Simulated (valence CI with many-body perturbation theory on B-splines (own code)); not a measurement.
**Fm⁸⁶⁺: electric-dipole lines**

Level of theory: configuration interaction combined with many-body perturbation theory (CI+MBPT): four valence electrons over a frozen Dirac-Fock core [Ne], radial functions for each j: 11 s, 11 p, 9 d, 7 f, 5 g, 2 h, 1 i, with the one-electron correlation potential Σ1 (screened to all orders), the two-electron term Σ2, the three-electron term Σ3, Breit, model QED; selected single and double excitations, second order for the rest (own B-spline code, finite nucleus).

No measured spectrum was set against this ion. As an estimate, large intervals hold to a few tenths of a per cent, small ones and those within an open d or f shell to about a per cent.

Lines 101 to 150 of 275 in falling wavelength, among levels below 34882 × 10³ cm⁻¹, chosen from the strongest by gf and those to the six lowest levels. Wavelengths and rates use the calculated energies. Electric multipoles are in the length gauge, E1 and E2 with the static RPA response of the core. Weak lines are less certain than strong ones. Lines between different terms over intervals too small for the method are left out, as are lines whose strength nearly cancels. The highest levels of a list are the least certain.

Levels are named by their leading jj configuration (3d3/2^4 stands for four electrons in 3d with j = 3/2), which in mixed levels can hold well under half, so a name can repeat and another be missing. Letters in brackets count levels of one name in rising energy.

```tsv
λ vac (nm)	Upper	Lower	A (s⁻¹)	log gf	Branch %
1.816	(3s^2 3d3/2 3d5/2) J=1	(3s^2 3p3/2 3d3/2) J=0	8.12e+11	-0.92	1.1
1.812	(3s 3p1/2 3p3/2 3d5/2) J=2 [c]	(3s 3p1/2 3p3/2^2) J=2 [b]	5.27e+11	-0.89	6.9
1.811	(3s 3p1/2 3p3/2 3d5/2) J=1 [b]	(3s 3p1/2 3p3/2^2) J=0	9.25e+11	-0.87	8.4
1.807	(3s 3p1/2 3p3/2 3d5/2) J=3 [d]	(3s 3p1/2 3p3/2^2) J=2 [b]	1.65e+12	-0.25	5.3
1.802	(3s^2 3p3/2 3d5/2) J=3	(3s^2 3p3/2^2) J=2	2.76e+12	-0.03	98.6
1.794	(3s^2 3d3/2 3d5/2) J=4	(3s^2 3p3/2 3d3/2) J=3	1.53e+12	-0.18	2.4
1.793	(3s 3p1/2 3p3/2 3d5/2) J=4 [c]	(3s 3p1/2 3p3/2^2) J=3	1.31e+12	-0.24	9.1
1.777	(3s 3p1/2 3p3/2 3d5/2) J=3 [b]	(3s 3p1/2 3p3/2^2) J=2 [a]	2.26e+11	-1.13	4.1
1.770	(3s 3p1/2^2 3d5/2) J=2	(3s 3p1/2^2 3p3/2) J=2	2.08e+11	-1.31	14.1
1.734	(3s 3p1/2 3p3/2 3d5/2) J=3 [d]	(3s 3p1/2 3p3/2^2) J=3	1.26e+11	-1.40	0.4
1.727	(3s 3p1/2 3p3/2 3d5/2) J=3 [c]	(3s 3p1/2 3p3/2^2) J=2 [a]	2.77e+11	-1.06	1.1
0.9581	(3s^2 3p3/2^2) J=2	(3s^2 3p1/2 3d3/2) J=2	4.25e+09	-3.53	4.4
0.9527	(3s^2 3p3/2^2) J=2	(3s 3p1/2^2 3p3/2) J=1	3.78e+10	-2.59	38.7
0.9314	(3s^2 3p3/2^2) J=0	(3s 3p1/2^2 3p3/2) J=1	3.41e+10	-3.35	44.2
0.9299	(3s^2 3p3/2^2) J=2	(3s 3p1/2^2 3p3/2) J=2	1.29e+10	-3.08	13.2
0.6735	(3s 3p1/2 3p3/2 3d3/2) J=2 [a]	(3s^2 3p1/2 3d3/2) J=2	6.95e+11	-1.63	43.7
0.6721	(3s 3p1/2 3p3/2^2) J=2 [a]	(3s^2 3p1/2 3p3/2) J=2	1.40e+11	-2.32	1.7
0.6709	(3s 3p1/2 3p3/2 3d5/2) J=2 [a]	(3s^2 3p1/2 3d5/2) J=2	4.26e+12	-0.84	74.1
0.6707	(3s 3p1/2 3p3/2 3d3/2) J=2 [a]	(3s 3p1/2^2 3p3/2) J=1	7.62e+11	-1.59	47.9
0.6698	(3s 3p1/2 3p3/2 3d3/2) J=1 [a]	(3s^2 3p1/2 3d3/2) J=2	4.17e+11	-2.08	37.1
0.6682	(3s 3p1/2 3p3/2 3d3/2) J=0	(3s 3p1/2^2 3p3/2) J=1	3.07e+11	-2.69	88.9
0.6677	(3s 3p1/2 3p3/2^2) J=2 [a]	(3s^2 3p1/2 3p3/2) J=1	8.05e+12	-0.57	97.8
0.6672	(3s 3p1/2 3p3/2 3d3/2) J=1 [a]	(3s 3p1/2^2 3p3/2) J=1	2.10e+08	-5.38	0.0
0.6669	(3s 3p1/2 3p3/2 3d3/2) J=2 [c]	(3s^2 3p1/2 3d3/2) J=1	3.56e+12	-0.93	5.3
0.6667	(3s 3p1/2 3p3/2 3d3/2) J=3 [a]	(3s^2 3p1/2 3d3/2) J=2	4.67e+11	-1.66	36.4
0.6626	(3s 3p1/2 3d3/2^2) J=2 [a]	(3s 3p1/2^2 3d3/2) J=2	1.42e+12	-1.33	77.6
0.6620	(3s 3p1/2 3p3/2 3d5/2) J=3 [b]	(3s^2 3p1/2 3d5/2) J=3	4.12e+12	-0.72	73.8
0.6615	(3s 3p1/2 3p3/2^2) J=3	(3s^2 3p1/2 3p3/2) J=2	5.60e+12	-0.59	98.8
0.6597	(3s 3p1/2 3p3/2 3d5/2) J=4 [b]	(3s^2 3p1/2 3d5/2) J=3	2.66e+12	-0.81	72.0
0.6594	(3s 3p1/2 3p3/2 3d3/2) J=2 [a]	(3s 3p1/2^2 3p3/2) J=2	4.81e+10	-2.80	3.0
0.6577	(3s 3p1/2 3p3/2 3d5/2) J=2 [b]	(3s^2 3p1/2 3d5/2) J=3	5.31e+12	-0.76	62.1
0.6575	(3p1/2^2 3p3/2^2) J=2	(3s^2 3p1/2 3d3/2) J=2	7.34e+11	-1.62	5.7
0.6559	(3s 3p1/2 3p3/2 3d3/2) J=2 [d]	(3s^2 3p1/2 3d3/2) J=1	1.84e+13	-0.23	21.1
0.6559	(3s 3p1/2 3p3/2 3d3/2) J=1 [a]	(3s 3p1/2^2 3p3/2) J=2	6.46e+11	-1.90	57.6
0.6550	(3s 3p1/2 3p3/2 3d5/2) J=3 [c]	(3s^2 3p1/2 3d5/2) J=3	1.67e+12	-1.12	6.8
0.6549	(3p1/2^2 3p3/2^2) J=2	(3s 3p1/2^2 3p3/2) J=1	1.01e+13	-0.49	78.1
0.6538	(3s 3p1/2 3p3/2 3d5/2) J=4 [c]	(3s^2 3p1/2 3d5/2) J=3	1.30e+13	-0.13	90.0
0.6536	(3s 3p1/2 3p3/2 3d5/2) J=3 [c]	(3s^2 3p1/2 3d5/2) J=2	2.15e+13	-0.02	87.9
0.6536	(3s 3p1/2 3p3/2 3d3/2) J=1 [d]	(3s^2 3p1/2 3d3/2) J=1	6.48e+12	-0.90	7.1
0.6535	(3s 3p1/2 3p3/2^2) J=0	(3s^2 3p1/2 3p3/2) J=1	8.08e+12	-1.29	99.7
0.6529	(3s 3p1/2 3p3/2 3d3/2) J=3 [a]	(3s 3p1/2^2 3p3/2) J=2	7.43e+11	-1.48	57.9
0.6519	(3s^2 3d3/2^2) J=0 [a]	(3s^2 3p1/2 3d3/2) J=1	1.44e+13	-1.04	20.1
0.6515	(3s 3p1/2 3p3/2^2) J=2 [b]	(3s^2 3p1/2 3p3/2) J=2	1.45e+13	-0.34	85.5
0.6515	(3s 3p1/2 3p3/2 3d3/2) J=2 [b]	(3s^2 3p1/2 3d3/2) J=2	1.15e+13	-0.44	63.3
0.6512	(3s 3p1/2 3p3/2 3d5/2) J=1 [b]	(3s^2 3p1/2 3d5/2) J=2	9.20e+12	-0.76	83.2
0.6509	(3s 3p1/2 3d3/2^2) J=3	(3s 3p1/2^2 3d3/2) J=2	1.28e+12	-1.24	79.9
0.6501	(3s 3p1/2^2 3p3/2) J=1	(3s^2 3p1/2^2) J=0	6.60e+12	-0.90	98.2
0.6498	(3s 3p1/2 3p3/2^2) J=1 [a]	(3s^2 3p1/2 3p3/2) J=2	1.52e+10	-3.54	0.1
0.6489	(3s 3p1/2 3p3/2 3d3/2) J=2 [b]	(3s 3p1/2^2 3p3/2) J=1	2.26e+12	-1.15	12.5
0.6483	(3p1/2^2 3p3/2 3d3/2) J=1	(3s 3p1/2^2 3d3/2) J=2	4.86e+12	-1.04	45.9
```

Q: How does gf follow from A for the line at 0.9299 nm?

A: gf = 1.4992 × (2J+1)_upper × A / σ², with σ = 10753541 cm⁻¹ and 2J+1 = 5: gf = 0.000835.

Time and hardware: the run behind this took 3 min on one thread of Arm Neoverse V2. The host was shared with other jobs.
